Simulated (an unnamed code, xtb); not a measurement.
**Two isomers of GeH6Si2+**

Structure a: the doublet with the links of `[SiH2+][GeH][SiH3]`. Structure b: the doublet with the links of `[SiH3][SiH+][GeH2]`. Both are isolated ions in the gas phase, relaxed with PBE0-D3(BJ)/def2-SVP, each in the lowest conformer that the search found.

Energies in hartree; the thermal terms are from PBE0-D3(BJ)/def2-SVP harmonic frequencies (ideal gas, rigid rotor, one conformer each, 298.15 K, 1 atm) and include the zero-point energy:

```
                               a            b
E, CCSD(T)/def2-SVP  −2656.439630  −2656.434844
    E, MP2/def2-SVP  −2656.379204  −2656.373759
  E, MP2/def2-TZVPP  −2656.916461  −2656.909654
  zero-point energy      0.048218      0.048110
       H(298 K) − E      0.056529      0.056352
       G(298 K) − E      0.015296      0.015163
```

Task: Correct the CCSD(T) difference for the basis set by the MP2 change, then work out ΔE, ΔE₀, ΔH and ΔG for a → b in kJ/mol (1 Eh = 2625.50 kJ/mol) and the equilibrium ratio [b]/[a].

Result: 1. Differences b − a: CCSD(T) +0.004786, MP2 in the small set +0.005445, MP2 in the large set +0.006807 Eh.
2. ΔE = +0.004786 + (+0.006807 − (+0.005445)) = +0.006148 Eh = +16.14 kJ/mol.
3. ΔE₀ = ΔE + ΔZPE = +0.006148 + (−0.000108) Eh = +15.86 kJ/mol.
4. ΔH = ΔE + (−0.000177) Eh = +15.68 kJ/mol.
5. ΔG = ΔE + (−0.000133) Eh = +15.79 kJ/mol, so ΔS = (ΔH − ΔG)/T = −0.4 J/(mol K).
6. kT = 0.9442 mEh, so K = [b]/[a] = exp(−ΔG/kT) = exp(−6.37) ≈ 0.0017.

Structure a is favoured at this temperature. An error of 4 kJ/mol in ΔG would change K by a factor of 5. HF/STO-3G gave ΔE the other sign. Mirror images and further conformers aren't counted.

As drawn, b has 1 Si–Si, 1 Ge–H in place of 1 Ge–Si, 1 Si–H.

Other levels gave ΔE = +76.8 (GFN2-xTB); −16.5 (HF/STO-3G, GFN2-xTB geometries); +20.5 (r2SCAN-D4/def2-SVP, GFN2-xTB geometries); +10.8 (PBE0-D3(BJ)/def2-SVP); +14.0 (HF/def2-SVP); +14.3 (MP2/def2-SVP); +12.6 (CCSD(T)/def2-SVP) kJ/mol. Open shells are spin-unrestricted. The correlated steps freeze 19 core orbitals; the filled d shell of Ge is correlated, in a basis made for valence electrons. Programs: unnamed code, xtb 6.7.1.

Wall time of the runs with 9 atoms in the input: unnamed code (12 runs), 0.28 s to 1.9 min each. They ran on 2 threads of Arm Neoverse V2. The hosts were shared, and the unnamed code was a development build.
